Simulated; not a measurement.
All-electron atom: Sg II in [Rn] 5f14 6d3 7s2.

Calculated with a radial shooting solver on a logarithmic mesh with Libxc functionals: scalar-relativistic Kohn-Sham, PBE, spin-polarised, spherical densities, finite nucleus; open shells are filled with parallel spins first (spin-orbit coupling, left out, can overturn this in heavy ions); Fermi nuclear charge, rms radius 5.97 fm (estimated from 0.836 A^(1/3) + 0.57 fm); hard spherical wall at 7 bohr.

Energy parts (hartree):
| part | energy |
|---|---|
| total | -40454.1610 |
| kinetic | 51249.2163 |
| electron-nucleus | -105729.7777 |
| Hartree | 14640.3424 |
| exchange-correlation | -613.9420 |

Orbitals (lengths in bohr, moments of r in powers of bohr; r(max) is where P^2 peaks):
| orbital | occ. | eigenvalue (hartree) | r(max) |
|---|---|---|---|
| 1s down | 1 | -6089.712 | 0.006076 |
| 1s up | 1 | -6089.712 | 0.006076 |
| 2s up | 1 | -1207.349 | 0.03813 |
| 2s down | 1 | -1207.347 | 0.03813 |
| 2p up | 3 | -941.1987 | 0.03432 |
| 2p down | 3 | -941.1965 | 0.03432 |
| 3s up | 1 | -318.5121 | 0.1094 |
| 3s down | 1 | -318.5115 | 0.1094 |
| 3p up | 3 | -246.8415 | 0.1161 |
| 3p down | 3 | -246.8408 | 0.1161 |
| 3d up | 5 | -198.0318 | 0.09577 |
| 3d down | 5 | -198.0303 | 0.09577 |
| 4s up | 1 | -88.09617 | 0.2424 |
| 4s down | 1 | -88.09439 | 0.2424 |
| 4p up | 3 | -64.83997 | 0.2667 |
| 4p down | 3 | -64.83837 | 0.2667 |
| 4d up | 5 | -46.23820 | 0.2692 |
| 4d down | 5 | -46.23625 | 0.2692 |
| 4f up | 7 | -28.17746 | 0.2283 |
| 4f down | 7 | -28.17566 | 0.2283 |
| 5s up | 1 | -21.59905 | 0.4875 |
| 5s down | 1 | -21.59459 | 0.4875 |
| 5p up | 3 | -14.00173 | 0.5516 |
| 5p down | 3 | -13.99804 | 0.5517 |
| 5d up | 5 | -7.43243 | 0.6104 |
| 5d down | 5 | -7.42892 | 0.6104 |
| 6s up | 1 | -3.66666 | 0.9986 |
| 6s down | 1 | -3.64286 | 0.9967 |
| 6p up | 3 | -1.82799 | 1.220 |
| 6p down | 3 | -1.77990 | 1.213 |
| 5f up | 7 | -1.42574 | 0.7034 |
| 5f down | 7 | -1.41385 | 0.7030 |
| 7s up | 1 | -0.53906 | 2.430 |
| 7s down | 1 | -0.48267 | 2.464 |
| 6d up | 3 | -0.45671 | 1.708 |
| 6d down | 0 | -0.39112 | 1.697 |
| 7p up | 0 | -0.24448 | 3.302 |
| 7p down | 0 | -0.21015 | 3.396 |
| 7d up | 0 | 0.04725 | 4.610 |
| 7d down | 0 | 0.07005 | 4.671 |
| 6f up | 0 | 0.10310 | 4.223 |
| 6f down | 0 | 0.12923 | 4.356 |

The highest occupied level is 6d up at -12.428 eV. The pressure on the wall is 0.296 GPa. The electron density at the nucleus is 2.341e+07 e/bohr^3 (large components only). Summed over all electrons, <r^2> = 71.38 bohr^2, which gives a Langevin (diamagnetic) susceptibility term of -56.5 x 10^-6 cm^3/mol. The spin density at the nucleus is -12.81 e/bohr^3 (1s -0.04, 2s -4.02, 3s 1.55, 4s 2.34, 5s 1.01, 6s -81.30, 7s 67.67). Spin moment in Bohr magnetons: 3.

The calculation behind this took 0.27 s (wall time) on one thread (processor not recorded).
